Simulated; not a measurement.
Values are calculated unless marked as measured or tabulated.
Os51+, configuration [Ar] 3d6 4f1 (not the ground configuration). Code: a radial shooting solver on a logarithmic mesh with Libxc functionals. Model: non-relativistic Kohn-Sham, RPBE, spin-unpolarised, spherical densities, point nucleus; relativity is left out, which matters for an element this heavy.

Radial electron density D(r) = 4 pi r^2 rho(r):

r (bohr)  D(r) (e/bohr)
0.001717          8.955
0.001936          11.01
0.002183          13.48
0.002461          16.43
0.002775          19.92
0.003129          24.00
0.0035            28.38
0.003946          33.72
0.004449          39.72
0.005016          46.35
0.005656          53.51
0.006377          61.03
0.00719           68.69
0.008106          76.17
0.00914           83.09
0.01022           88.67
0.01153           93.33
0.013             96.28
0.01465           97.34
0.01652           96.58
0.01863           94.39
0.021             91.52
0.02368           89.04
0.0267            88.13
0.02986           89.65
0.03367           94.39
0.03796           102.1
0.0428            111.7
0.04826           120.9
0.05441           127.0
0.06135           127.9
0.06917           122.5
0.07799           111.9
0.08724           99.88
0.09836           88.76
0.1109            82.82
0.125             83.14
0.141             87.46
0.159             90.99
0.1792            88.87
0.2021            78.79
0.2278            62.19
0.2548            44.51
0.2873            27.52
0.324             15.15
0.3653            7.645
0.4118            3.692
0.4643            1.749
0.5236           0.7919
0.5903           0.3201
0.6656           0.1079
0.7444          0.03165
0.8394         0.006510
0.9464        0.0009757
1.067         0.0001022

D(r) has 3 maxima, at r = 0.0148, 0.0589, 0.163 bohr, and minima at 0.0263, 0.116 bohr, inside which lie 1.96, 11.41 electrons.

Timing: the calculation behind this took 0.08 s of wall time on one thread (processor not recorded).
